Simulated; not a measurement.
`[Se]=[C]1[O][AlH]1`, relaxed with RKS PBE-D4/def2-SVP in the Gaussian-basis code of the program from a rough embedded geometry. The force threshold is 0.03 eV/Å; the program also tests the step.

The species carries charge 0 and has multiplicity 1.

Start:

```xyz
5

Se   -1.826   -1.577    0.611
C    -0.575   -0.602   -0.045
O     0.175   -0.369   -1.280
Al    0.718    0.700   -0.005
H     1.508    1.847    0.719
```

Problem. How much energy does the relaxation release, and in how many steps? (Best estimate.)

Solution. The calculation gave: 14.21 kcal/mol, in 9 steps, 1 of them rejected.

Problem. Which bonds change most? (Estimate.)

Solution. The calculation gave: C2–O3 from 1.463 to 1.320 Å; C2–Al4 from 1.835 to 1.965 Å; O3–Al4 from 1.750 to 1.868 Å; Se1–C2 from 1.717 to 1.759 Å.

Problem. Give the relaxed structure. (Estimate.)

Solution. The program gave:
```xyz
5

Se   -1.909   -1.815    0.269
C    -0.633   -0.631    0.023
O     0.144   -0.270   -0.981
Al    0.618    0.819    0.461
H     1.780    1.896    0.228
```
